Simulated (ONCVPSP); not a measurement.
## PBE ONCV dataset for Gd (Z = 64), fully relativistic all-electron reference.

The input file (ONCVPSP 4.0.1):

```
# ATOM AND REFERENCE CONFIGURATION
# atsym  z   nc   nv     iexc    psfile
  Gd 64.00    8    6        4      upf
#
#   n    l    f
    1    0    2.00
    2    0    2.00
    2    1    6.00
    3    0    2.00
    3    1    6.00
    3    2   10.00
    4    0    2.00
    4    1    6.00
    4    2   10.00
    4    3    7.00
    5    0    2.00
    5    1    6.00
    5    2    1.00
    6    0    2.00
#
# PSEUDOPOTENTIAL AND OPTIMIZATION
# lmax
    3
#
#   l,   rc,      ep,       ncon, nbas, qcut
    0    2.25    0.00    3    6    5.80
    1    1.75    0.00    4    7    4.50
    2    0.85    0.00    4    9   20.10
    3    0.80    0.00    4    9   21.70
#
# LOCAL POTENTIAL
# lloc, lpopt,  rc(5),   dvloc0
    4    3    0.80    0.00
#
# VANDERBILT-KLEINMAN-BYLANDER PROJECTORs
# l, nproj, debl
    0    2    2.50
    1    3    2.50
    2    2    0.60
    3    2    2.70
#
# MODEL CORE CHARGE
# icmod, fcfact, rcfact
    0    0.00    0.00
#
# LOG DERIVATIVE ANALYSIS
# epsh1, epsh2, depsh
   -7.00    5.00    0.04
#
# OUTPUT GRID
# rlmax, drl
    6.00    0.01
#
# TEST CONFIGURATIONS
# ncnf
    4
# nvcnf
#   n    l    f
    6
    4    2   10.00
    4    3    7.00
    5    0    2.00
    5    1    6.00
    5    2    1.00
    6    0    1.00
#
    6
    4    2   10.00
    4    3    7.00
    5    0    2.00
    5    1    6.00
    5    2    1.00
    6    0    0.00
#
    6
    4    2   10.00
    4    3    7.00
    5    0    2.00
    5    1    6.00
    5    2    0.00
    6    0    0.00
#
    6
    4    2   10.00
    4    3    8.00
    5    0    2.00
    5    1    6.00
    5    2    1.00
    6    0    0.00
#
```

Command:

```bash
oncvpspr.x < Gd.dat > Gd.out
```

The program printed (shortened: citation, most of the input echo, consistency checks and plot data are left out):

```
ONCVPSP  (Optimized Norm-Conservinng Vanderbilt PSeudopotential)
relativistic version 4.0.1

#   n    l    f        energy (Ha)
    1    0    2.00    -1.8393797D+03
    2    0    2.00    -3.0354898D+02
    2    1    6.00    -2.6263539D+02    -2.8820859D+02
    3    0    2.00    -6.7293508D+01
    3    1    6.00    -5.5405469D+01    -6.0651486D+01
    3    2   10.00    -4.2804548D+01    -4.3947332D+01
    4    0    2.00    -1.3555070D+01
    4    1    6.00    -9.8021181D+00    -1.0969694D+01
    4    2   10.00    -5.3342672D+00    -5.5453746D+00
    4    3    7.00    -3.0679769D-01    -3.3456050D-01
    5    0    2.00    -1.8248511D+00
    5    1    6.00    -9.5451342D-01    -1.1142939D+00
    5    2    1.00    -8.9216759D-02    -9.9038679D-02
    6    0    2.00    -1.5163731D-01

Reference configufation results
  iterations    33
  all-electron total energy (Ha)   -1.12800946D+04

Begin loop to  construct optimized pseudo wave functions
and semi-local pseudopoentials for all angular momenta

Calculating optimized projector #   1

 for l=   0

    Fraction of norm inside rc  0.965201
    Optimizing pswf for qcut=   5.81 a_B^-1,  ecut=  16.86 Ha
    Residual kinetic energy error=  1.42D-06 Ha

    Energy error per electron        Cutoff
         Ha          eV             Ha
         0.01000     0.27211        7.61
         0.00100     0.02721       10.76
         0.00010     0.00272       13.00
         0.00001     0.00027       14.96

Calculating optimized projector #   2

 for l=   0

    Fraction of norm inside rc  0.072929
    Optimizing pswf for qcut=   5.81 a_B^-1,  ecut=  16.86 Ha
    Residual kinetic energy error=  4.52D-07 Ha

    Energy error per electron        Cutoff
         Ha          eV             Ha
         0.01000     0.27211        3.08
         0.00100     0.02721        9.56
         0.00010     0.00272       12.44
         0.00001     0.00027       14.40

   Wellstate for l =  1  n =  7 kap= -2
     eigenvalue =   1.5455
     asymptotic potential =   2.0455
     half-point radius =  4.0260

   Wellstate for l =  1  n =  8 kap= -2
     eigenvalue =   4.0455
     asymptotic potential =   4.5455
     half-point radius =  3.5692

Calculating optimized projector #   1

 for l=   1

    Fraction of norm inside rc  0.662752
    Optimizing pswf for qcut=   4.51 a_B^-1,  ecut=  10.16 Ha
    Residual kinetic energy error=  4.92D-03 Ha

    Energy error per electron        Cutoff
         Ha          eV             Ha
         0.01000     0.27211        5.75
         0.00100     0.02721       35.93
         0.00010     0.00272       47.24
         0.00001     0.00027       62.86

Calculating optimized projector #   2

 for l=   1

    Fraction of norm inside rc  0.078177
    Optimizing pswf for qcut=   4.51 a_B^-1,  ecut=  10.16 Ha
    Residual kinetic energy error=  4.88D-03 Ha

    Energy error per electron        Cutoff
         Ha          eV             Ha
         0.01000     0.27211        5.89
         0.00100     0.02721       16.21
         0.00010     0.00272       44.94
         0.00001     0.00027       55.30

Calculating optimized projector #   3

 for l=   1

    Fraction of norm inside rc  0.079870
    Optimizing pswf for qcut=   4.51 a_B^-1,  ecut=  10.16 Ha
    Residual kinetic energy error=  2.34D-02 Ha

    Energy error per electron        Cutoff
         Ha          eV             Ha
         0.01000     0.27211       12.51
         0.00100     0.02721       26.29
         0.00010     0.00272       49.84
         0.00001     0.00027       79.24

   Wellstate for l =  1  n =  7 kap=  1
     eigenvalue =   1.3857

   Wellstate for l =  1  n =  8 kap=  1
     eigenvalue =   4.0039

Calculating optimized projector #   1

 for l=   1

    Fraction of norm inside rc  0.728225
    Optimizing pswf for qcut=   4.51 a_B^-1,  ecut=  10.16 Ha
    Residual kinetic energy error=  3.50D-03 Ha

    Energy error per electron        Cutoff
         Ha          eV             Ha
         0.01000     0.27211        5.73
         0.00100     0.02721       32.72
         0.00010     0.00272       46.96
         0.00001     0.00027       62.41

Calculating optimized projector #   2

 for l=   1

    Fraction of norm inside rc  0.078365
    Optimizing pswf for qcut=   4.51 a_B^-1,  ecut=  10.16 Ha
    Residual kinetic energy error=  3.65D-03 Ha

    Energy error per electron        Cutoff
         Ha          eV             Ha
         0.01000     0.27211        6.04
         0.00100     0.02721       15.51
         0.00010     0.00272       46.99
         0.00001     0.00027       58.55

Calculating optimized projector #   3

 for l=   1

    Fraction of norm inside rc  0.088845
    Optimizing pswf for qcut=   4.51 a_B^-1,  ecut=  10.16 Ha
    Residual kinetic energy error=  1.71D-02 Ha

    Energy error per electron        Cutoff
         Ha          eV             Ha
         0.01000     0.27211       12.20
         0.00100     0.02721       25.66
         0.00010     0.00272       50.12
         0.00001     0.00027       65.20

Calculating optimized projector #   1

 for l=   2

    Fraction of norm inside rc  0.822053
    Optimizing pswf for qcut=  20.12 a_B^-1,  ecut= 202.32 Ha
    Residual kinetic energy error=  2.00D-08 Ha

    Energy error per electron        Cutoff
         Ha          eV             Ha
         0.01000     0.27211       93.55
         0.00100     0.02721      115.93
         0.00010     0.00272      137.49
         0.00001     0.00027      155.38

Calculating optimized projector #   2

 for l=   2

    Fraction of norm inside rc  0.020914
    Optimizing pswf for qcut=  20.12 a_B^-1,  ecut= 202.32 Ha
    Residual kinetic energy error=  9.18D-10 Ha

    Energy error per electron        Cutoff
         Ha          eV             Ha
         0.01000     0.27211       65.91
         0.00100     0.02721       91.71
         0.00010     0.00272      114.70
         0.00001     0.00027      137.21

Calculating optimized projector #   1

 for l=   2

    Fraction of norm inside rc  0.834040
    Optimizing pswf for qcut=  20.12 a_B^-1,  ecut= 202.32 Ha
    Residual kinetic energy error=  2.27D-08 Ha

    Energy error per electron        Cutoff
         Ha          eV             Ha
         0.01000     0.27211       96.46
         0.00100     0.02721      119.65
         0.00010     0.00272      140.94
         0.00001     0.00027      159.08

Calculating optimized projector #   2

 for l=   2

    Fraction of norm inside rc  0.021995
    Optimizing pswf for qcut=  20.12 a_B^-1,  ecut= 202.32 Ha
    Residual kinetic energy error=  1.26D-09 Ha

    Energy error per electron        Cutoff
         Ha          eV             Ha
         0.01000     0.27211       68.89
         0.00100     0.02721       95.13
         0.00010     0.00272      118.99
         0.00001     0.00027      141.16

   Wellstate for l =  3  n =  5 kap= -4
     eigenvalue =   2.3932
     asymptotic potential =   2.8932
     half-point radius =  2.0127

Calculating optimized projector #   1

 for l=   3

    Fraction of norm inside rc  0.545291
    Optimizing pswf for qcut=  21.72 a_B^-1,  ecut= 235.91 Ha
    Residual kinetic energy error=  4.73D-06 Ha

    Energy error per electron        Cutoff
         Ha          eV             Ha
         0.01000     0.27211      164.10
         0.00100     0.02721      190.88
         0.00010     0.00272      210.06
         0.00001     0.00027      227.85

Calculating optimized projector #   2

 for l=   3

    Fraction of norm inside rc  0.111640
    Optimizing pswf for qcut=  21.72 a_B^-1,  ecut= 235.91 Ha
    Residual kinetic energy error=  2.53D-06 Ha

    Energy error per electron        Cutoff
         Ha          eV             Ha
         0.01000     0.27211      155.98
         0.00100     0.02721      185.34
         0.00010     0.00272      208.53
         0.00001     0.00027      226.10

   Wellstate for l =  3  n =  5 kap=  3
     eigenvalue =   2.3654

Calculating optimized projector #   1

 for l=   3

    Fraction of norm inside rc  0.554837
    Optimizing pswf for qcut=  21.72 a_B^-1,  ecut= 235.91 Ha
    Residual kinetic energy error=  4.27D-06 Ha

    Energy error per electron        Cutoff
         Ha          eV             Ha
         0.01000     0.27211      164.83
         0.00100     0.02721      191.43
         0.00010     0.00272      210.49
         0.00001     0.00027      227.90

Calculating optimized projector #   2

 for l=   3

    Fraction of norm inside rc  0.110770
    Optimizing pswf for qcut=  21.72 a_B^-1,  ecut= 235.91 Ha
    Residual kinetic energy error=  2.68D-06 Ha

    Energy error per electron        Cutoff
         Ha          eV             Ha
         0.01000     0.27211      156.46
         0.00100     0.02721      185.82
         0.00010     0.00272      208.91
         0.00001     0.00027      226.43

Construct Vanderbilt / Kleinmman-Bylander projectors

B matrix Hermiticity error, ll=  0  kap= -1
   1   2    1.3799D-04

  Orthonormal projector coefficients  1.7583E+01  1.0650E+00

B matrix Hermiticity error, ll=  1  kap= -2
   1   2   -2.6933D-04
   1   3    4.9827D-04
   2   3    1.5188D-04

  Orthonormal projector coefficients  2.0014E+01  4.7485E+00  1.4755E+00

B matrix Hermiticity error, ll=  1  kap=  1
   1   2   -3.0004D-04
   1   3    5.4320D-04
   2   3    1.6000D-04

  Orthonormal projector coefficients  2.1731E+01  6.0495E+00  1.6470E+00

B matrix Hermiticity error, ll=  2  kap= -3
   1   2    1.0875D-03

  Orthonormal projector coefficients -1.1195E+01 -3.7568E+00

B matrix Hermiticity error, ll=  2  kap=  2
   1   2    1.1813D-03

  Orthonormal projector coefficients -8.6301E+00 -2.7005E+00

B matrix Hermiticity error, ll=  3  kap= -4
   1   2    8.6106D-04

  Orthonormal projector coefficients -3.9689E+01 -9.3673E+00

B matrix Hermiticity error, ll=  3  kap=  3
   1   2    8.7631D-04

  Orthonormal projector coefficients -3.9908E+01 -9.4216E+00

 Orthonormal scalar projector coefficients, l =  1
  2.0458E+01  5.1523E+00  1.5470E+00  1.3910E-01  4.3669E-03  1.3603E-04

 Orthonormal spin-orbit projector coefficients, l =  1
 -3.4433E+00  9.9837E-01  4.2737E-01 -1.9570E-01  9.0963E-02 -4.1213E-03

 Orthonormal scalar projector coefficients, l =  2
 -9.9668E+00 -3.5246E+00 -1.1792E-02 -1.9751E-07

 Orthonormal spin-orbit projector coefficients, l =  2
 -1.7337E+00  2.6067E-01  2.4529E-02 -3.2805E-06

 Orthonormal scalar projector coefficients, l =  3
 -3.9783E+01 -9.3906E+00 -8.7666E-06 -1.3353E-07

 Orthonormal spin-orbit projector coefficients, l =  3
  6.3595E-02  1.6266E-02 -1.7136E-03 -2.7411E-05

Pseudoatom total energy -385.336188

Diagnostic tests using Vanderbilt-Kleinman-Bylander pseudopotentials
  relativistic with J = L +/- 1/2 projectors

   l  kap   rcore       rmatch      e in        delta e    norm test   slope test

   0  -1   2.2581121   2.3266733  -1.8248511   0.0000006   1.0001446   1.0001354
   0  -1   2.2581121   2.3266733  -0.1516373   0.0000026   1.0000322   1.0000109

   1  -2   1.7564278   1.8097568  -0.9545134  -0.0000085   1.0001059   1.0001300
   1   1   1.7564278   1.8097568  -1.1142939  -0.0000012   1.0001210   1.0001254
   1  -2   1.7564278   1.8097568   1.5454866   0.0000156   1.0003514   1.0003514
   1   1   1.7564278   1.8097568   1.5038717   0.0000264   1.0003552   1.0003552
   1  -2   1.7564278   1.8097568   4.0454866   0.0001357   1.0004075   1.0004075
   1   1   1.7564278   1.8097568   3.9994333   0.0001376   1.0003970   1.0003970

   2  -3   0.8516765   0.8775352  -5.3342672  -0.0025626   1.0005483   1.0002597
   2   2   0.8516765   0.8775352  -5.5453746  -0.0008312   1.0005418   1.0004085
   2  -3   0.8516765   0.8775352  -0.0892168  -0.0000694   0.9980198   0.9998861
   2   2   0.8516765   0.8775352  -0.0990387   0.0000657   0.9999907   1.0005170

   3  -4   0.8022225   0.8265797  -0.3067977   0.0000153   1.0003095   1.0003633
   3   3   0.8022225   0.8265797  -0.3345605   0.0004862   1.0003883   0.9998810
   3  -4   0.8022225   0.8265797   2.3932023  -0.0000554   1.0007853   1.0007853
   3   3   0.8022225   0.8265797   2.3848024  -0.0000405   1.0007991   1.0007991

Diagnostic tests using Vanderbilt-Kleinman-Bylander pseudopotentials
  relativistic with scalar and spin-orbit non-local projectors

   l  kap   rcore       rmatch      e in        delta e    norm test   slope test

   0  -1   2.2581121   2.3266733  -1.8248511   0.0000006   1.0001446   1.0001354
   0  -1   2.2581121   2.3266733  -0.1516373   0.0000026   1.0000322   1.0000109

   1  -2   1.7564278   1.8097568  -0.9545134  -0.0003122   1.0001060   0.9996921
   1   1   1.7564278   1.8097568  -1.1142939  -0.0003079   1.0001224   0.9998053
   1  -2   1.7564278   1.8097568   1.5454866  -0.0000703   1.0002797   1.0002797
   1   1   1.7564278   1.8097568   1.5038717   0.0000042   1.0003158   1.0003158
   1  -2   1.7564278   1.8097568   4.0454866   0.0000686   1.0004507   1.0004507
   1   1   1.7564278   1.8097568   3.9994333  -0.0000024   1.0004524   1.0004524

   2  -3   0.8516765   0.8775352  -5.3342672  -0.0025625   1.0005484   1.0002597
   2   2   0.8516765   0.8775352  -5.5453746  -0.0008312   1.0005418   1.0004085
   2  -3   0.8516765   0.8775352  -0.0892168  -0.0000694   0.9980198   0.9998861
   2   2   0.8516765   0.8775352  -0.0990387   0.0000657   0.9999907   1.0005170

   3  -4   0.8022225   0.8265797  -0.3067977   0.0000175   1.0003097   1.0003661
   3   3   0.8022225   0.8265797  -0.3345605   0.0004856   1.0003883   0.9998805
   3  -4   0.8022225   0.8265797   2.3932023  -0.0000517   1.0007854   1.0007854
   3   3   0.8022225   0.8265797   2.3848024  -0.0000424   1.0007992   1.0007992

Ghost test for J = L + 1/2

 Testing for bound ghosts
   n   l    E NL Schr. Eq   E Basis Diag.   E Cutoff

       0                       -8.298956     25.32  WARNING - GHOST(-)
   1   0       -1.824851       -1.824778     25.32
   2   0       -0.151635       -0.129076     25.32

   2   1       -0.954522       -0.954296     98.16

   3   2       -5.336830       -5.336713    612.52
   4   2       -0.089286        0.562855    612.52

   4   3       -0.306782       -0.270316    765.96

 Testing for highly-localized positive-energy ghosts
       l    <radius>/rc     E Basis Diag.   E Cutoff

       1        0.334767        7.442463     98.16  WARNING - GHOST(+)

Ghost test for J = L - 1/2

 Testing for bound ghosts
   n   l    E NL Schr. Eq   E Basis Diag.   E Cutoff

       0                       -8.298956     25.32  WARNING - GHOST(-)
   1   0       -1.824851       -1.824778     25.32
   2   0       -0.151635       -0.129076     25.32

   2   1       -1.114295       -1.114199     98.16

   3   2       -5.546206       -5.546112    612.52
   4   2       -0.098973        0.522519    612.52

   4   3       -0.334074       -0.299832    765.96

 Testing for highly-localized positive-energy ghosts
       l    <radius>/rc     E Basis Diag.   E Cutoff

       1        0.512743        9.397011     98.16  WARNING - GHOST(+)

Test configuration 0

   n   l kap    f        eae           eps        diff
   1   0  -1  2.0000-1839.37969700
   2   0  -1  2.0000 -303.54898343
   2   1  -2  4.0000 -262.63539484
   2   1   1  2.0000 -288.20858810
   3   0  -1  2.0000  -67.29350758
   3   1  -2  4.0000  -55.40546920
   3   1   1  2.0000  -60.65148618
   3   2  -3  6.0000  -42.80454760
   3   2   2  4.0000  -43.94733169
   4   0  -1  2.0000  -13.55507012
   4   1  -2  4.0000   -9.80211810
   4   1   1  2.0000  -10.96969374
   4   2  -3  6.0000   -5.33426720   -5.33682975   -2.56E-03
   4   2   2  4.0000   -5.54537457   -5.54620581   -8.31E-04
   4   3  -4  4.0000   -0.30679769   -0.30678243    1.53E-05
   4   3   3  3.0000   -0.33456050   -0.33407435    4.86E-04
   5   0  -1  2.0000   -1.82485115   -1.82485051    6.33E-07
   5   1  -2  4.0000   -0.95451342   -0.95452197   -8.55E-06
   5   1   1  2.0000   -1.11429394   -1.11429512   -1.17E-06
   5   2  -3  0.6000   -0.08921676   -0.08928613   -6.94E-05
   5   2   2  0.4000   -0.09903868   -0.09897293    6.57E-05
   6   0  -1  2.0000   -0.15163731   -0.15163474    2.57E-06

    Total energies and differences
      AE_ref= -1.12800946E+04  AE_tst= -1.12800946E+04  dif=  0.00E+00
      PS_ref= -3.85336188E+02  PS_tst= -3.85336188E+02  dif= -1.65E-12
      PSP excitation error=  1.65E-12

Test configuration 1

   n   l kap    f        eae           eps        diff
   1   0  -1  2.0000-1839.61407494
   2   0  -1  2.0000 -303.78208474
   2   1  -2  4.0000 -262.86854939
   2   1   1  2.0000 -288.44181557
   3   0  -1  2.0000  -67.52623550
   3   1  -2  4.0000  -55.63820015
   3   1   1  2.0000  -60.88423733
   3   2  -3  6.0000  -43.03727104
   3   2   2  4.0000  -44.18006096
   4   0  -1  2.0000  -13.78787383
   4   1  -2  4.0000  -10.03493986
   4   1   1  2.0000  -11.20249982
   4   2  -3  6.0000   -5.56705290   -5.57027695   -3.22E-03
   4   2   2  4.0000   -5.77816034   -5.77966319   -1.50E-03
   4   3  -4  4.0000   -0.53939575   -0.53985961   -4.64E-04
   4   3   3  3.0000   -0.56718028   -0.56718160   -1.32E-06
   5   0  -1  2.0000   -2.05767738   -2.05785968   -1.82E-04
   5   1  -2  4.0000   -1.18697131   -1.18697590   -4.59E-06
   5   1   1  2.0000   -1.34697508   -1.34701882   -4.37E-05
   5   2  -3  0.6000   -0.30413017   -0.30416197   -3.18E-05
   5   2   2  0.4000   -0.31562183   -0.31549415    1.28E-04
   6   0  -1  1.0000   -0.34079711   -0.34081234   -1.52E-05

    Total energies and differences
      AE_ref= -1.12800946E+04  AE_tst= -1.12798504E+04  dif=  2.44E-01
      PS_ref= -3.85336188E+02  PS_tst= -3.85091937E+02  dif=  2.44E-01
      PSP excitation error= -4.92E-07

Test configuration 2

   n   l kap    f        eae           eps        diff
   1   0  -1  2.0000-1839.89023178
   2   0  -1  2.0000 -304.05632364
   2   1  -2  4.0000 -263.14287958
   2   1   1  2.0000 -288.71626408
   3   0  -1  2.0000  -67.79951100
   3   1  -2  4.0000  -55.91148043
   3   1   1  2.0000  -61.15756560
   3   2  -3  6.0000  -43.31059897
   3   2   2  4.0000  -44.45340582
   4   0  -1  2.0000  -14.06130433
   4   1  -2  4.0000  -10.30844325
   4   1   1  2.0000  -11.47595020
   4   2  -3  6.0000   -5.84055771   -5.84495940   -4.40E-03
   4   2   2  4.0000   -6.05165514   -6.05435757   -2.70E-03
   4   3  -4  4.0000   -0.81238200   -0.81371562   -1.33E-03
   4   3   3  3.0000   -0.84021784   -0.84110437   -8.87E-04
   5   0  -1  2.0000   -2.33078311   -2.33120113   -4.18E-04
   5   1  -2  4.0000   -1.45791816   -1.45791583    2.33E-06
   5   1   1  2.0000   -1.61887001   -1.61897132   -1.01E-04
   5   2  -3  0.6000   -0.55216477   -0.55212565    3.91E-05
   5   2   2  0.4000   -0.56536701   -0.56514377    2.23E-04
   6   0  -1  0.0000   -0.55216565   -0.55216565    0.00E+00

    Total energies and differences
      AE_ref= -1.12800946E+04  AE_tst= -1.12794058E+04  dif=  6.89E-01
      PS_ref= -3.85336188E+02  PS_tst= -3.84647283E+02  dif=  6.89E-01
      PSP excitation error= -2.97E-05

Test configuration 3

psatom_r: WARNING lschvkbb convergence error n,l,kap,iter=   4   2  -3

ea(ii),et,emin,emax -9.722790E-02 -1.069507E-01 -1.069507E-01 -1.069507E-01

psatom_r: WARNING lschvkbb convergence error n,l,kap,iter=   3   2  -3

ea(ii),et,emin,emax -5.359043E+00 -4.823138E+00 -4.823138E+00 -4.823138E+00

psatom_r: WARNING lschvkbb convergence error n,l,kap,iter=   4   3  -4

ea(ii),et,emin,emax -3.288498E-01 -2.959649E-01 -2.959649E-01 -2.959649E-01

psatom_r: WARNING lschvkbb convergence error n,l,kap,iter=   1   0  -1

ea(ii),et,emin,emax -1.846707E+00 -1.662036E+00 -1.662036E+00 -1.662036E+00

psatom_r: WARNING lschvkbb convergence error n,l,kap,iter=   2   1  -2

ea(ii),et,emin,emax -9.759612E-01 -8.783650E-01 -8.783650E-01 -8.783650E-01

psatom_r: WARNING lschvkbb convergence error n,l,kap,iter=   4   2  -3

ea(ii),et,emin,emax -9.722790E-02 -8.750511E-02 -8.750511E-02 -8.750511E-02

psatom_r: WARNING lschvkbb convergence error n,l,kap,iter=   2   0  -1

ea(ii),et,emin,emax -1.672912E-01 -1.505621E-01 -1.505621E-01 -1.505621E-01
run_config_r: WARNING for fully non-local PS atom,
 WARNING no output for configuration 4

Test configuration 4

   n   l kap    f        eae           eps        diff
   1   0  -1  2.0000-1839.32218136
   2   0  -1  2.0000 -303.46812614
   2   1  -2  4.0000 -262.55703784
   2   1   1  2.0000 -288.13232245
   3   0  -1  2.0000  -67.18296141
   3   1  -2  4.0000  -55.29518388
   3   1   1  2.0000  -60.54243015
   3   2  -3  6.0000  -42.69702063
   3   2   2  4.0000  -43.84034922
   4   0  -1  2.0000  -13.45811702
   4   1  -2  4.0000   -9.71188079
   4   1   1  2.0000  -10.87509402
   4   2  -3  6.0000   -5.25217832   -5.25529601   -3.12E-03
   4   2   2  4.0000   -5.46167375   -5.46291121   -1.24E-03
   4   3  -4  4.5714   -0.26347844   -0.26542040   -1.94E-03
   4   3   3  3.4286   -0.28907954   -0.29057719   -1.50E-03
   5   0  -1  2.0000   -1.85692730   -1.84949702    7.43E-03
   5   1  -2  4.0000   -1.01963449   -1.02076600   -1.13E-03
   5   1   1  2.0000   -1.16791540   -1.16832993   -4.15E-04
   5   2  -3  0.6000   -0.21499595   -0.21472479    2.71E-04
   5   2   2  0.4000   -0.22298005   -0.22259054    3.90E-04
   6   0  -1  0.0000   -0.28919567   -0.28919567    0.00E+00

    Total energies and differences
      AE_ref= -1.12800946E+04  AE_tst= -1.12799426E+04  dif=  1.52E-01
      PS_ref= -3.85336188E+02  PS_tst= -3.85185529E+02  dif=  1.51E-01
      PSP excitation error=  1.35E-03
```

Note: ghosts flagged at negative energy: s at -225.8 eV; GHOST(+) flagged for p3/2 at 202.5 eV, p1/2 at 255.7 eV. A true bound ghost makes a file unfit for plane-wave use.

The run took about 18 s on one core of a shared server CPU.
